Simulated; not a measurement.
Th2+, 88 electrons, occupied as [Rn] 5f1 6d1. All-electron calculation, Dirac Kohn-Sham, PBE, spin-unpolarised, spherical densities, point nucleus; open shells fill j = l - 1/2 first. Program: a radial shooting solver on a logarithmic mesh with Libxc functionals.

Normalised radial functions P(r) = r R(r) (large component), r in bohr:

r	6s1/2	6d3/2	5f5/2
0.002637	0.1036	0.0002	0.0000
0.003574	0.1159	0.0003	0.0000
0.004883	0.1232	0.0006	0.0000
0.00667	0.1200	0.0013	0.0000
0.009113	0.0996	0.0028	0.0001
0.01235	0.0565	0.0058	0.0002
0.01687	-0.0136	0.0118	0.0006
0.02305	-0.1003	0.0233	0.0019
0.03124	-0.1709	0.0427	0.0051
0.04268	-0.1772	0.0731	0.0135
0.0583	-0.0691	0.1105	0.0335
0.07965	0.1289	0.1370	0.0758
0.108	0.2611	0.1195	0.1494
0.1475	0.1383	0.0268	0.2567
0.2015	-0.2084	-0.1164	0.3575
0.2752	-0.3573	-0.1951	0.3670
0.373	0.0029	-0.0936	0.2073
0.5096	0.4921	0.1525	-0.1283
0.6962	0.3542	0.3099	-0.5133
0.9512	-0.3981	0.1726	-0.7678
1.289	-0.9359	-0.1895	-0.8033
1.761	-0.8364	-0.5441	-0.6684
2.406	-0.4073	-0.6687	-0.4548
3.261	-0.1133	-0.5461	-0.2552
4.455	-0.0152	-0.3060	-0.1096
6.086	-0.0008	-0.1076	-0.0322
8.314	0.0000	-0.0200	-0.0053

6s1/2: eigenvalue -55.492 eV, 5 radial nodes at r = 0.0160, 0.0655, 0.169, 0.372, 0.817 bohr, <r> = 1.55 bohr, 90 % of the charge inside 2.21 bohr. 6d3/2: eigenvalue -13.975 eV, 3 radial nodes at r = 0.157, 0.424, 1.11 bohr, <r> = 2.82 bohr, 90 % of the charge inside 4.21 bohr. 5f5/2: eigenvalue -13.718 eV, 1 radial node at r = 0.458 bohr, <r> = 1.64 bohr, 90 % of the charge inside 2.71 bohr.

The calculation behind this took 0.24 s of wall time on one thread (processor not recorded).
